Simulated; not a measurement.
Reactions of `N#CB(Cl)Cl`.

Program: an electronic-structure code. Geometries: PBE0-D4/def2-TZVP. ΔE: electronic, gas phase. CCSD(T)/CBS is the MP2 limit (def2-TZVPP, def2-QZVPP) plus CCSD(T) − MP2 in def2-TZVPP, frozen cores. Small cases extrapolate CCSD(T) itself. DFT in def2-TZVPP. Open shells (•) are unrestricted, without spin–orbit coupling. Spin–orbit coupling would lower the free atoms: a little for B, C, Cl. Elements past krypton have def2 core potentials. For Br, In, Se outer-core shells are correlated without core-valence functions, so the limit isn't a true one: a few kJ/mol of doubt a bond, and 10 to 20 or more in all where bonds break to atoms. Scalar relativity is left out up to krypton. One conformer a species, not always the lowest.

```csv
reaction,CCSD(T)/CBS(def2) (eV)
`N#CB(Cl)Cl` + `C[SeH]` → `C[Se]B(Cl)Cl` + `C#N`,?
`N#CB(Cl)Cl` + H₂S → `SB(Cl)Cl` + `C#N`,-0.40
`N#CB(Cl)Cl` + `[OH][InH][F]` → `N#C[O][InH][F]` + `ClBCl`,?
`N#CB(Cl)Cl` + H₂O → `OB(Cl)Cl` + `C#N`,-1.02
`N#CB(Cl)Cl` + HBr → `ClB(Cl)Br` + `C#N`,-0.38
`N#CB(Cl)Cl` + CH₃OH → `COB(Cl)Cl` + `C#N`,?
`N#CB(Cl)Cl` + H₂ → `N#CBCl` + HCl,0.60
`N#CB(Cl)Cl` → B• + C• + 2 Cl• + N•,22.39
`N#CB(Cl)Cl` + H₂ → `ClBCl` + `C#N`,0.09
`N#CB(Cl)Cl` + `BO` → `BOC#N` + `ClBCl`,1.43
```

**Question.** Fill in the missing values. (An estimate is asked.)

**Answer.** The calculation gave: `N#CB(Cl)Cl` + `C[SeH]` → `C[Se]B(Cl)Cl` + `C#N`: -0.48 eV; `N#CB(Cl)Cl` + `[OH][InH][F]` → `N#C[O][InH][F]` + `ClBCl`: +0.88 eV; `N#CB(Cl)Cl` + CH₃OH → `COB(Cl)Cl` + `C#N`: -1.10 eV.

Largest T1 diagnostic: 0.017, for `N#C[O][InH][F]`.

Extrapolated directly: `N#CB(Cl)Cl` + H₂O → `OB(Cl)Cl` + `C#N`; `N#CB(Cl)Cl` → B• + C• + 2 Cl• + N•; `N#CB(Cl)Cl` + H₂ → `ClBCl` + `C#N`.

Wall times of runs on species here (2 to 8 atoms): PBE0-D4/def2-TZVPP single point (20 runs), 0.05 to 4.5 s each on 2 to 4 threads; CCSD(T)/def2-QZVPP single point (12 runs), 0.15 to 87 s each on 2 threads, plus one NVIDIA H100 GPU for 4 of the runs; PBE0-D4/def2-TZVP relaxation (20 runs), 0.15 to 42 s each on 2 to 4 threads; PBE0-D4/def2-TZVP vibrational analysis (19 runs), 0.15 s to 2.5 min each on 2 to 4 threads. They ran on various AMD EPYC and Arm Neoverse processors (where recorded). Some hosts and some GPUs were shared, and the program was a development build.
